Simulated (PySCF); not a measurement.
## Unknown compound

The spectra below were simulated for a compound C5H7F3O.

1H NMR (300 MHz, computed): δ 5.04 (m, 1H), 4.87 (m, 1H), 4.68 (m, 1H), 2.97 (m, 1H), 1.46 (d, 3H).

13C{1H} NMR (computed): δ 135.4 (C), 79.7 (CH), 67.4 (CH2), 48.4 (CH), 25.7 (CH3).

Theoretical values (PySCF): PBE0/pcSseg-1 with gauge-including orbitals, structure optimised with GFN2-xTB. In vacuum, one conformer, relativity neglected, averaged over atoms made equivalent by symmetry, fast rotation or ring inversion.

Shifts are taken against calculated references (same method and geometry level): TMS for 1H (σ = 31.72 ppm) and 13C (σ = 186.93 ppm).

Task: Choose the structure that fits.
A. C/C=C/OC(F)(F)CF
B. C[C@@H]1OC[C@H]1C(F)(F)F
C. C[C@]1(C(F)(F)F)CCO1
D. C=COCCC(F)(F)F
E. C=CCCOC(F)(F)F

Result: B. 

1. Rings plus π bonds: 1 (1 ring in the answer).
2. 5 carbon signals for 5 carbons: no two carbons are equivalent.
3. Carbon types of the structure: 1 × C, 2 × CH, 1 × CH2, 1 × CH3, which accounts for all hydrogens.
4. δC 135.4: CF3 carbon; 3 electronegative neighbours deshield it.
5. δC 79.7: sp3 CH bonded to O; pulled downfield by the heteroatom.
6. δC 67.4: sp3 CH2 bonded to O; the inductive effect lowers its shielding.
7. δH 5.04: hydrogen on an sp3 CH bonded to O; its carbon carries O, an electronegative neighbour.
8. δH 4.87, 4.68: hydrogen on an sp3 CH2 bonded to O; its carbon carries O, an electronegative neighbour.

The others: C=CCCOC(F)(F)F has carbons computed at 144.5, 130.8, 123.4, 72.8, 39.2, with a different DEPT pattern; C=COCCC(F)(F)F has carbons computed at 159.9, 135.4, 87.8, 62.6, 39.0, with a different DEPT pattern; C/C=C/OC(F)(F)CF would give 4 signals for carbon-bound and other non-exchanging H, not 5; C[C@]1(C(F)(F)F)CCO1 has carbons computed at 135.3, 85.4, 68.1, 30.7, 23.2, with a different DEPT pattern.

Splittings by 19F in the carbon and heteronuclear signals aren't shown, as no couplings were computed. Shifts are as computed. Against solution values, carbons near 30 ppm lie about +3 ppm off and those near 130 ppm about +5 ppm (rms about the fit 2.1 ppm; single classes can miss by 10 ppm). Of 1328 compounds with measured shifts, 309 miss one by over three times the rms of a fit or turn the order of signals round; such compounds aren't used in these exercises. Signals without a measured value on file couldn't be tested in this way; 1H shifts scatter by 0.2 ppm about their fit, and single ones miss by 0.5 ppm. Multiplicities follow the n + 1 count of equivalent neighbours, as no J values were calculated; m marks all less simple cases, F and P coupling included.

Time and hardware: 5 timed runs behind this (PBE0/pcSseg-1 NMR shielding; inputs of 16 atoms) took 22 to 53 s of wall time each (median 43 s), on one thread of various Arm Neoverse processors (where recorded). Some hosts were shared with other jobs, which can slow a run.
